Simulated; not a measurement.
input.yaml

```yaml
crystal:
  periodic: [false, false, false]
  atoms:
    - { symbol: Ge, position_ang: [0.458763, 0.238845, -0.113331] }
    - { symbol: H, position_ang: [-1.254749, 0.24586, 2.044684] }
    - { symbol: Cl, position_ang: [1.898084, 0.252117, -1.755363] }
    - { symbol: H, position_ang: [-0.779744, 0.992576, -0.597694] }
    - { symbol: H, position_ang: [0.245105, -1.226599, 0.270307] }
    - { symbol: O, position_ang: [1.252196, 1.146194, 1.173638] }
    - { symbol: Al, position_ang: [2.879246, 1.493677, 1.61549] }
    - { symbol: H, position_ang: [3.947272, 0.325248, 1.585005] }
    - { symbol: H, position_ang: [3.178963, 2.962621, 2.116279] }
    - { symbol: H, position_ang: [-0.661836, 0.630863, 2.166284] }
basis:
  gaussian: { orbitals: def2-SVP }
hamiltonian:
  xc: r2scan
  dispersion: d4
relax:
  f_tol: 0.03
  max_steps: 50
```

Command:

```bash
$ dft run input.yaml --threads 4 --pin off --max-ram 5120MiB --backend cpu --events-out ev --progress --plain --runs-dir out
```

Hardware: 4 threads of Arm Neoverse V1, with other jobs on the host.

Problem. Roughly how long does this run take, and how much memory?

Solution. 81 s, with a peak of 0.2 GiB, for 29 ionic steps.
